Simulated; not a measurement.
Isolated molecules relaxed with PBE0-D4/def2-TZVP; ΔE leaves out vibrations. CCSD(T)/CBS is the MP2 limit (def2-TZVPP, def2-QZVPP) plus CCSD(T) − MP2 in def2-TZVPP, frozen cores. This one scheme is used for every species. Functionals use def2-TZVPP. B3LYP here is the variant with VWN-RPA as its local correlation; programs differ in this. For Ge outer-core shells are correlated without core-valence functions, which leaves a few kJ/mol of doubt a bond. Scalar relativity is left out up to krypton. One conformer a species, not always the lowest.

Reaction (ligand exchange at a Ge–F bond): `[OH][GeH]([F])[CH2]Cl` + NH₃ → `[NH2][GeH]([OH])[CH2]Cl` + H–F

```
             level  ΔE (kJ/mol)  difference from CCSD(T)/CBS
            PBE-D4         57.4                          7.5
         r2SCAN-D4         62.2                         12.3
           PBE0-D4         53.9                          4.0
          B3LYP-D4         60.5                         10.6
           ωB97X-V         60.7                         10.8
           ωB97M-V         58.8                          8.9
            B2PLYP         61.6                         11.7
               PBE         61.5                         11.6
            r2SCAN         63.4                         13.5
              PBE0         57.5                          7.6
             B3LYP         66.9                         17.0
     HF/def2-TZVPP         68.5                         18.6
    MP2/def2-TZVPP         48.9                         -1.0
SCS-MP2/def2-TZVPP         54.7                          4.8
   CCSD/def2-TZVPP         53.6                          3.7
CCSD(T)/def2-TZVPP         52.2                          2.3
     HF/def2-QZVPP         70.5                         20.6
    MP2/def2-QZVPP         48.3                         -1.6
SCS-MP2/def2-QZVPP         54.2                          4.3
      HF/CBS(def2)         70.7                         20.8
     MP2/CBS(def2)         46.7                         -3.2
    CCSD/CBS(def2)         51.3                          1.4
       CCSD(T)/CBS         49.9                            0
```

Largest T1 diagnostic among the species: 0.011.

In def2-TZVPP, CCSD(T) changes the Hartree–Fock value by −16.4 kJ/mol (the triples alone add −1.4 kJ/mol) and MP2 changes it by −19.6 kJ/mol. The D4 term adds −6.4 kJ/mol with B3LYP and −3.6 kJ/mol with PBE0; it sums over pairs of atoms, weighted by their polarisabilities, and B3LYP, whose exchange is more repulsive, gets the larger term. From PBE to PBE0 (25 % exact exchange), in def2-TZVPP and without D4, ΔE moves by −4.0 kJ/mol.

CCSD(T)/CBS has its own doubt, a few kJ/mol and more with outer-core shells, so smaller differences from it don't rank the levels.

Wall-clock times of runs on species here (2 to 11 atoms): B97M-V/def2-TZVPP single point (2 runs), 0.45 to 1.2 s each on 2 threads; PBE0-D4/def2-TZVPP single point (4 runs), 0.15 to 7 s each on 2 to 4 threads; r2SCAN-D4/def2-TZVPP single point (4 runs), 0.5 to 9 s each on 2 to 4 threads; wB97X-V/def2-TZVPP single point (4 runs), 0.4 to 14 s each on 2 to 4 threads; wB97M-V/def2-TZVPP single point (4 runs), 0.55 to 20 s each on 2 to 4 threads; MP2/def2-QZVPP single point (2 runs), 5.5 to 20 s each on 2 to 4 threads, plus one NVIDIA H100 GPU for one of the runs. They ran on AMD EPYC 7R13 or Arm Neoverse V2 (where recorded). Some hosts and some GPUs were shared with other jobs. The program was a development build.
